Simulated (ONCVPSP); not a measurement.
# Pseudopotential generation for P (Z = 15): ONCV, PBEsol, scalar-relativistic.

- Element: P
- Generator: ONCVPSP 4.0.1
- Type: optimised norm-conserving Vanderbilt (ONCV)
- Functional: PBEsol
- Relativity: scalar-relativistic
- Frozen core: [Ne]
- Valence charge: 5
- Reference configuration: 3s2 3p1 (charge +2)
- Partial waves: 3s: rc 1.15 bohr, ncon 4, nbas 8, qcut 4.6 1/bohr, 2 projectors, debl 1.9 Ha; 3p: rc 1.60 bohr, ncon 4, nbas 8, qcut 5.2 1/bohr, 2 projectors, debl 0.4 Ha
- Local potential: polynomial inside 0.85 bohr (lpopt 4, dvloc0 1 Ha)
- Core correction: Teter function, fcfact 4.75, rcfact 1.15

(1) Does the generator finish with these settings?

## Answers

(1) No. ONCVPSP 4.0.1 stopped with "optimize: ERROR ps0norm > uunorm, code will stop": the continuity conditions at rc already need more norm inside rc than the all-electron wave has, so norm conservation cannot be met. It happened in the s channel.

Timing: the ONCVPSP run behind this lasted 0.22 s of wall time on one thread (processor not recorded).
